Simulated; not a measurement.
Values are calculated unless marked as measured or tabulated.
Ionisation ladder of indium, from In XLV to In XLIX. Each ion is in the ground configuration listed by NIST, and IE = E(next ion) - E(this ion), with E = 0 for the bare nucleus. Level of theory: Dirac Kohn-Sham, relativistic LDA (MacDonald-Vosko exchange, VWN5 correlation), spin-unpolarised, spherical densities, finite nucleus; open shells fill j = l - 1/2 first; Fermi nuclear charge, rms radius 4.6156 fm (a radial shooting solver on a logarithmic mesh with Libxc functionals).

\begin{tabular}{lrrrrrrrrr}
species & configuration & E (hartree) & IE, Delta-SCF (eV) & -e(HOMO) (eV) & HOMO & <r> HOMO (bohr) & IE, NIST (eV) & kind & error (eV) \\ \hline
In XLV & [He] 2s2 2p1 & -3292.07990 & 7439.8 & 7326.7 & 2p1/2 & 0.102 & 7442 & semi-emp. & -2.2 \\
In XLVI & [He] 2s2 & -3018.67366 & 7754.8 & 7662.6 & 2s1/2 & 0.121 & 7754 & semi-emp. & +0.8 \\
In XLVII & [He] 2s1 & -2733.69005 & 7929.8 & 7845.8 & 2s1/2 & 0.120 & 7953.1 & theory & -23.3 \\
In XLVIII & [He] & -2442.27419 & 32843 & 32434 & 1s1/2 & 0.0296 & 32837.6 & theory & +5.8 \\
In XLIX & 1s1 & -1235.30101 & 33614 & 33247 & 1s1/2 & 0.0294 & 33750.4 & theory & -136.2 \\
\end{tabular}

Reference values: NIST Atomic Spectra Database (exp. = measured, semi-emp. = semi-empirical, theory = theoretical value adopted there). The ionisation energy per charge of the ion left behind rises most, in proportion, at In XLVIII ([He]), from 168.72 to 684.24 eV. Spin polarisation and multiplet splitting are left out, so open shells lie too high by an amount that depends on their filling.

Beside tabulated values, note that spin-unpolarised runs miss the spin-polarisation part of the exchange energy of open shells.

Time and hardware: 5 timed runs behind this took 0.01 to 0.03 s of wall time each (median 0.02 s), on one thread (processor not recorded).
